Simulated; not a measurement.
An input meant for Mo(SeMe2)(CO)5 (C₇H₆MoO₅Se) (charge 0, singlet; atoms displaced at random, 0.15 Å in each coordinate).

```yaml
crystal:
  periodic: [false, false, false]
  atoms:
    - {symbol: Mo, position_ang: [1.172791, 0.260601, -2.339088]}
    - {symbol: Se, position_ang: [0.600751, -0.080003, 3.099424]}
    - {symbol: C, position_ang: [-1.637804, -3.085980, 4.272465]}
    - {symbol: C, position_ang: [-1.163780, 3.416290, 4.150917]}
    - {symbol: H, position_ang: [-3.474857, -2.870767, 3.160608]}
    - {symbol: H, position_ang: [-1.712614, -3.444574, 6.855008]}
    - {symbol: H, position_ang: [-1.008543, -5.154287, 3.838314]}
    - {symbol: H, position_ang: [-3.601865, 3.295829, 3.015491]}
    - {symbol: H, position_ang: [-2.447182, 3.235532, 6.441953]}
    - {symbol: H, position_ang: [-0.223758, 5.071177, 4.171751]}
    - {symbol: C, position_ang: [1.689323, 0.000944, -6.873959]}
    - {symbol: O, position_ang: [1.788270, 0.347701, -8.708281]}
    - {symbol: C, position_ang: [5.597354, 0.112556, -2.300441]}
    - {symbol: O, position_ang: [8.472027, -0.296268, -2.002915]}
    - {symbol: C, position_ang: [-3.679643, -0.162854, -3.403911]}
    - {symbol: O, position_ang: [-5.774725, 0.697699, -2.842401]}
    - {symbol: C, position_ang: [1.683008, 4.378362, -3.085936]}
    - {symbol: O, position_ang: [1.326230, 7.649413, -2.574274]}
    - {symbol: C, position_ang: [1.565387, -4.831843, -2.757012]}
    - {symbol: O, position_ang: [0.731118, -7.134938, -2.698368]}
basis:
  gaussian: {orbitals: STO-3G, final_grid: {core_spheres: 20, valence_spheres: 16, degree: 47}}
hamiltonian: {xc: {name: r2SCAN50}}
scf: {omitted_lower_state_checks: [starts]}
output: {forces: true}
```

```sh
$ dft run in.yaml --threads 2 --pin off --events-out ev --progress --plain --max-ram 22528MiB --backend cuda --devices 0, --max-vram 18GiB
```

It prints (some lines left out):

```
Functional definition: r2SCAN50
  name "r2SCAN50"
  cite "Bursch, Neugebauer, Ehlert & Grimme, J. Chem. Phys. 156, 134105 (2022) doi:10.1063/5.0086040"
  cite "Furness, Kaplan, Ning, Perdew & Sun, J. Phys. Chem. Lett. 11, 8208 (2020) doi:10.1021/acs.jpclett.0c02405"
  cite "Furness, Kaplan, Ning, Perdew & Sun, J. Phys. Chem. Lett. 11, 9248 (2020) doi:10.1021/acs.jpclett.0c03077"
  parent r2scan
  parameter a = 0.5
  parameter k0 = 0.174
  parameter k1 = 0.065
  parameter a1 = 4.9479
  exchange = (1 - a)*r2scan_x(k0 = k0, k1 = k1, a1 = a1) + a*exact_x
  correlation = r2scan_c
these checks for a lower state are left out or cut short: starts
1331 factors; integrals over basis functions are off by at most 7.2e-5 eV
mean field evaluation 1: about -188654.1337 eV, gradient 1.2e2 eV
mean field evaluation 2: about -186165.4297 eV, gradient 1.7e2 eV
mean field evaluation 4: about -188486.1449 eV, gradient 1.2e2 eV
mean field evaluation 8: about -188969.3160 eV, gradient 4.2e1 eV
mean field evaluation 16: about -188999.6792 eV, gradient 2.0e0 eV
mean field evaluation 32: about -188999.8117 eV, gradient 7.7e-2 eV
mean field evaluation 64: about -188999.8146 eV, gradient 2.7e-4 eV
mean field -188999.81457962 eV, -6945.6150771256 hartree, gradient 1.6e-9 eV, S^2 0.000000; 0 other end points of the search recorded, 0 dependent functions left out
the calculation of the forces begins
reference -188999.81459237 eV, -6945.6150775942 hartree; 82, 82 occupied and 29, 29 virtual orbitals, 1331 factors
Total energy: -188999.81459237 eV, -6945.6150775942 hartree
Atom 0 at     1.172791     0.260601    -2.339088 Å, force     0.057594     0.108687    -0.019903 eV/Å
Atom 1 at     0.600751    -0.080003     3.099424 Å, force    -0.110853    -0.010803     0.054172 eV/Å
Atom 2 at    -1.637804    -3.085980     4.272465 Å, force    -2.542656    -4.025156    -1.823831 eV/Å
Atom 3 at    -1.163780     3.416290     4.150917 Å, force     0.326962     4.606733     1.953021 eV/Å
Atom 4 at    -3.474857    -2.870767     3.160608 Å, force     4.040862    -0.587683     2.360965 eV/Å
Atom 5 at    -1.712614    -3.444574     6.855008 Å, force     0.034182     0.283557    -1.381163 eV/Å
Atom 6 at    -1.008543    -5.154287     3.838314 Å, force    -1.465055     4.479930     0.786543 eV/Å
Atom 7 at    -3.601865     3.295829     3.015491 Å, force     1.157280     0.062362     0.341992 eV/Å
Atom 8 at    -2.447182     3.235532     6.441953 Å, force     1.525400     0.243803    -2.303928 eV/Å
Atom 9 at    -0.223758     5.071177     4.171751 Å, force    -2.953922    -5.052061    -0.009004 eV/Å
Atom 10 at     1.689323     0.000944    -6.873959 Å, force     0.777147     2.729059   -14.433322 eV/Å
Atom 11 at     1.788270     0.347701    -8.708281 Å, force    -0.778968    -2.728662    14.446109 eV/Å
Atom 12 at     5.597354     0.112556    -2.300441 Å, force     0.721758    -0.108703     0.082470 eV/Å
Atom 13 at     8.472027    -0.296268    -2.002915 Å, force    -0.770575     0.110016    -0.080788 eV/Å
Atom 14 at    -3.679643    -0.162854    -3.403911 Å, force    -3.284258     1.348556     0.886195 eV/Å
Atom 15 at    -5.774725     0.697699    -2.842401 Å, force     3.282764    -1.348460    -0.884394 eV/Å
Atom 16 at     1.683008     4.378362    -3.085936 Å, force    -0.041645     0.091226     0.057686 eV/Å
Atom 17 at     1.326230     7.649413    -2.574274 Å, force     0.024773    -0.200313    -0.034286 eV/Å
Atom 18 at     1.565387    -4.831843    -2.757012 Å, force    -0.867555    -2.391519     0.065869 eV/Å
Atom 19 at     0.731118    -7.134938    -2.698368 Å, force     0.866764     2.389430    -0.064402 eV/Å
Dipole moment:     0.838993     0.372939    -0.893448 e Å
Checks for a lower state left out: starts
```

In this input the geometry is stretched to more than twice its size. The run converged. The result belongs to that input, not to the species as meant.

The run behind this (20 atoms in its input) needed 77 s (wall time) on one NVIDIA H100 GPU, with 2 threads of AMD EPYC 7R13. The host and GPU were shared, and the program was a development build.
